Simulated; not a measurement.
def2 core potentials replace the inner electrons of In. The geometry has C3v symmetry (within 0.05 Å) and had no frequency check at the DFT level, so a distortion to lower symmetry isn't ruled out.

Species: As7In7H20 nanodot (charge 0, multiplicity 1).

Method: PBE-D3(BJ)/def2-SVP. No frequencies were computed at this level.

Input:
```yaml
crystal:
  periodic: [false, false, false]
  atoms:
    - { symbol: As, position_ang: [-2.2647, 0.7653, 0.7653] }
    - { symbol: In, position_ang: [-0.7497, -0.7497, 2.2803] }
    - { symbol: In, position_ang: [-0.7497, 2.2803, -0.7497] }
    - { symbol: As, position_ang: [0.7653, -2.2647, 0.7653] }
    - { symbol: As, position_ang: [0.7653, 0.7653, -2.2647] }
    - { symbol: In, position_ang: [2.2803, -0.7497, -0.7497] }
    - { symbol: In, position_ang: [-3.7797, -0.7497, -0.7497] }
    - { symbol: As, position_ang: [-2.2647, -2.2647, -2.2647] }
    - { symbol: In, position_ang: [-0.7497, -3.7797, -0.7497] }
    - { symbol: In, position_ang: [-0.7497, -0.7497, -3.7797] }
    - { symbol: As, position_ang: [0.7653, 0.7653, 3.7953] }
    - { symbol: As, position_ang: [0.7653, 3.7953, 0.7653] }
    - { symbol: In, position_ang: [2.2803, 2.2803, 2.2803] }
    - { symbol: As, position_ang: [3.7953, 0.7653, 0.7653] }
    - { symbol: H, position_ang: [-3.1538, 1.6544, 1.6544] }
    - { symbol: H, position_ang: [-1.7716, -1.7716, 3.3022] }
    - { symbol: H, position_ang: [-1.7716, 3.3022, -1.7716] }
    - { symbol: H, position_ang: [1.6544, -3.1538, 1.6544] }
    - { symbol: H, position_ang: [1.6544, 1.6544, -3.1538] }
    - { symbol: H, position_ang: [3.3022, -1.7716, -1.7716] }
    - { symbol: H, position_ang: [-4.8016, 0.2722, -1.7716] }
    - { symbol: H, position_ang: [-4.8016, -1.7716, 0.2722] }
    - { symbol: H, position_ang: [-3.1538, -3.1538, -3.1538] }
    - { symbol: H, position_ang: [0.2722, -4.8016, -1.7716] }
    - { symbol: H, position_ang: [-1.7716, -4.8016, 0.2722] }
    - { symbol: H, position_ang: [0.2722, -1.7716, -4.8016] }
    - { symbol: H, position_ang: [-1.7716, 0.2722, -4.8016] }
    - { symbol: H, position_ang: [-0.1238, 1.6544, 4.6844] }
    - { symbol: H, position_ang: [1.6544, -0.1238, 4.6844] }
    - { symbol: H, position_ang: [-0.1238, 4.6844, 1.6544] }
    - { symbol: H, position_ang: [1.6544, 4.6844, -0.1238] }
    - { symbol: H, position_ang: [3.3022, 3.3022, 3.3022] }
    - { symbol: H, position_ang: [4.6844, -0.1238, 1.6544] }
    - { symbol: H, position_ang: [4.6844, 1.6544, -0.1238] }
basis:
  gaussian: { orbitals: def2-svp }
hamiltonian:
  xc: pbe
  dispersion: d3bj
relax:
  max_steps: 150
  f_tol: 0.02
scf:
  lower_state_search: "off"
```

Output:

```
Functional definition: PBE
these checks for a lower state are left out or cut short: stability, starts, cluster_reference, orbital_swaps, neighbouring_geometries, increment
5913 factors; their error is unknown
mean field evaluation 1: about -462310.7670 eV, gradient 5.4e1 eV
mean field evaluation 2: about -462141.1780 eV, gradient 1.7e2 eV
mean field evaluation 4: about -462318.1461 eV, gradient 1.3e1 eV
mean field evaluation 8: about -462318.8396 eV, gradient 8.2e-1 eV
mean field evaluation 16: about -462318.5821 eV, gradient 1.4e-3 eV
mean field -462318.58208137 eV, -16989.8945207003 hartree, gradient 2.1e-6 eV, S^2 0.000000; 0 other end points of the search recorded, 0 dependent functions left out
reference -462318.58219793 eV, -16989.8945249837 hartree; 199, 199 occupied and 307, 307 virtual orbitals, 5913 factors
relax step   1: F+E_penalty+E_count = -462320.63066770 eV  Δ(F+E_penalty+E_count) = +0.000e0 eV  max|allowed force component| = 1.668e0 eV/Å  Δτ_max = 0.0000 Å  (23 SCF iters, accepted)
these checks for a lower state are left out or cut short: stability, starts, cluster_reference, orbital_swaps, neighbouring_geometries, increment
5913 factors; their error is unknown
mean field evaluation 32: about -462320.1725 eV, gradient 5.2e-5 eV
mean field -462320.17248993 eV, -16989.9529671370 hartree, gradient 1.4e-6 eV, S^2 0.000000; 0 other end points of the search recorded, 0 dependent functions left out
reference -462320.17260744 eV, -16989.9529714552 hartree; 199, 199 occupied and 307, 307 virtual orbitals, 5913 factors
relax step   2: F+E_penalty+E_count = -462322.19001073 eV  Δ(F+E_penalty+E_count) = -1.559e0 eV  max|allowed force component| = 4.280e-1 eV/Å  Δτ_max = 0.1945 Å  (25 SCF iters, accepted)
these checks for a lower state are left out or cut short: stability, starts, cluster_reference, orbital_swaps, neighbouring_geometries, increment
5913 factors; their error is unknown
mean field -462320.57104835 eV, -16989.9676138885 hartree, gradient 2.7e-6 eV, S^2 0.000000; 0 other end points of the search recorded, 0 dependent functions left out
reference -462320.57116523 eV, -16989.9676181840 hartree; 199, 199 occupied and 307, 307 virtual orbitals, 5913 factors
relax step   3: F+E_penalty+E_count = -462322.58824147 eV  Δ(F+E_penalty+E_count) = -3.982e-1 eV  max|allowed force component| = 1.240e-1 eV/Å  Δτ_max = 0.1930 Å  (20 SCF iters, accepted)
these checks for a lower state are left out or cut short: stability, starts, cluster_reference, orbital_swaps, neighbouring_geometries, increment
5913 factors; their error is unknown
mean field -462320.62869003 eV, -16989.9697321813 hartree, gradient 2.3e-6 eV, S^2 0.000000; 0 other end points of the search recorded, 0 dependent functions left out
reference -462320.62880778 eV, -16989.9697365086 hartree; 199, 199 occupied and 307, 307 virtual orbitals, 5913 factors
relax step   4: F+E_penalty+E_count = -462322.62638320 eV  Δ(F+E_penalty+E_count) = -3.814e-2 eV  max|allowed force component| = 8.872e-2 eV/Å  Δτ_max = 0.0894 Å  (21 SCF iters, accepted)
these checks for a lower state are left out or cut short: stability, starts, cluster_reference, orbital_swaps, neighbouring_geometries, increment
5913 factors; their error is unknown
mean field -462320.61210563 eV, -16989.9691227158 hartree, gradient 1.8e-6 eV, S^2 0.000000; 0 other end points of the search recorded, 0 dependent functions left out
reference -462320.61222401 eV, -16989.9691270662 hartree; 199, 199 occupied and 307, 307 virtual orbitals, 5913 factors
relax step   5: F+E_penalty+E_count = -462322.59803029 eV  Δ(F+E_penalty+E_count) = +2.835e-2 eV  max|allowed force component| = 2.199e-1 eV/Å  Δτ_max = 0.1618 Å  (20 SCF iters, rejected (line search))
these checks for a lower state are left out or cut short: stability, starts, cluster_reference, orbital_swaps, neighbouring_geometries, increment
5913 factors; their error is unknown
mean field evaluation 64: about -462320.6460 eV, gradient 1.2e-4 eV
mean field -462320.64599409 eV, -16989.9703680939 hartree, gradient 2.8e-6 eV, S^2 0.000000; 0 other end points of the search recorded, 0 dependent functions left out
reference -462320.64611220 eV, -16989.9703724344 hartree; 199, 199 occupied and 307, 307 virtual orbitals, 5913 factors
relax step   6: F+E_penalty+E_count = -462322.64679159 eV  Δ(F+E_penalty+E_count) = -2.041e-2 eV  max|allowed force component| = 3.748e-2 eV/Å  Δτ_max = 0.0809 Å  (20 SCF iters, accepted)
these checks for a lower state are left out or cut short: stability, starts, cluster_reference, orbital_swaps, neighbouring_geometries, increment
5913 factors; their error is unknown
mean field -462320.65278170 eV, -16989.9706175339 hartree, gradient 1.6e-6 eV, S^2 0.000000; 0 other end points of the search recorded, 0 dependent functions left out
reference -462320.65290005 eV, -16989.9706218832 hartree; 199, 199 occupied and 307, 307 virtual orbitals, 5913 factors
relax step   7: F+E_penalty+E_count = -462322.65096969 eV  Δ(F+E_penalty+E_count) = -4.178e-3 eV  max|allowed force component| = 8.087e-3 eV/Å  Δτ_max = 0.0413 Å  (21 SCF iters, accepted)
Total energy: -462322.65108804 eV, -16990.0440539375 hartree
Atom 0 at    -2.290789     0.648050     0.648050 Å, force     0.005691     0.004346     0.004346 eV/Å
Atom 1 at    -0.901269    -0.900956     2.279983 Å, force     0.005411     0.005352    -0.001845 eV/Å
Atom 2 at    -0.901269     2.279983    -0.900956 Å, force     0.005411    -0.001845     0.005352 eV/Å
Atom 3 at     0.648099    -2.290371     0.648290 Å, force     0.004176     0.005626     0.004265 eV/Å
Atom 4 at     0.648099     0.648290    -2.290371 Å, force     0.004176     0.004265     0.005626 eV/Å
Atom 5 at     2.279821    -0.901128    -0.901128 Å, force    -0.001781     0.005315     0.005315 eV/Å
Atom 6 at    -4.104584    -0.841635    -0.841635 Å, force    -0.005014    -0.006986    -0.006986 eV/Å
Atom 7 at    -2.171536    -2.171655    -2.171655 Å, force     0.001437     0.001384     0.001384 eV/Å
Atom 8 at    -0.841363    -4.104412    -0.841298 Å, force    -0.006778    -0.004923    -0.006840 eV/Å
Atom 9 at    -0.841363    -0.841298    -4.104412 Å, force    -0.006778    -0.006840    -0.004923 eV/Å
Atom 10 at     0.814209     0.814246     3.642729 Å, force     0.004638     0.004632    -0.001879 eV/Å
Atom 11 at     0.814209     3.642729     0.814246 Å, force     0.004638    -0.001879     0.004632 eV/Å
Atom 12 at     2.544715     2.544261     2.544261 Å, force    -0.008087    -0.008026    -0.008026 eV/Å
Atom 13 at     3.643023     0.813973     0.813973 Å, force    -0.001927     0.004772     0.004772 eV/Å
Atom 14 at    -3.037683     1.593340     1.593340 Å, force     0.001393    -0.003360    -0.003360 eV/Å
Atom 15 at    -1.731323    -1.731049     3.563532 Å, force     0.000574     0.000579     0.006664 eV/Å
Atom 16 at    -1.731323     3.563532    -1.731049 Å, force     0.000574     0.006664     0.000579 eV/Å
Atom 17 at     1.593452    -3.037033     1.593680 Å, force    -0.003265     0.001381    -0.003276 eV/Å
Atom 18 at     1.593452     1.593680    -3.037033 Å, force    -0.003265    -0.003276     0.001381 eV/Å
Atom 19 at     3.563156    -1.731374    -1.731374 Å, force     0.006557     0.000556     0.000556 eV/Å
Atom 20 at    -4.855226     0.344876    -1.872376 Å, force    -0.000299    -0.001693     0.000053 eV/Å
Atom 21 at    -4.855226    -1.872376     0.344876 Å, force    -0.000299     0.000053    -0.001693 eV/Å
Atom 22 at    -3.056647    -3.057099    -3.057099 Å, force    -0.002039    -0.001975    -0.001975 eV/Å
Atom 23 at     0.345245    -4.855085    -1.871897 Å, force    -0.001691    -0.000307     0.000064 eV/Å
Atom 24 at    -1.872142    -4.854945     0.345241 Å, force    -0.000006    -0.000312    -0.001674 eV/Å
Atom 25 at     0.345245    -1.871897    -4.855085 Å, force    -0.001691     0.000064    -0.000307 eV/Å
Atom 26 at    -1.872142     0.345241    -4.854945 Å, force    -0.000006    -0.001674    -0.000312 eV/Å
Atom 27 at     0.035436     1.637363     4.669928 Å, force    -0.002133    -0.000813    -0.001396 eV/Å
Atom 28 at     1.636933     0.035386     4.670174 Å, force    -0.000921    -0.002271    -0.001376 eV/Å
Atom 29 at     0.035436     4.669928     1.637363 Å, force    -0.002133    -0.001396    -0.000813 eV/Å
Atom 30 at     1.636933     4.670173     0.035386 Å, force    -0.000921    -0.001376    -0.002271 eV/Å
Atom 31 at     3.545333     3.544833     3.544833 Å, force     0.007124     0.007098     0.007098 eV/Å
Atom 32 at     4.670344     0.035147     1.636880 Å, force    -0.001384    -0.002262    -0.000872 eV/Å
Atom 33 at     4.670344     1.636880     0.035147 Å, force    -0.001384    -0.000872    -0.002262 eV/Å
Dipole moment:     1.179289     1.179266     1.179266 e Å
Checks for a lower state left out: stability, starts, cluster_reference, orbital_swaps, neighbouring_geometries, increment
```

Cost: about 4 core-minutes (a rough figure).
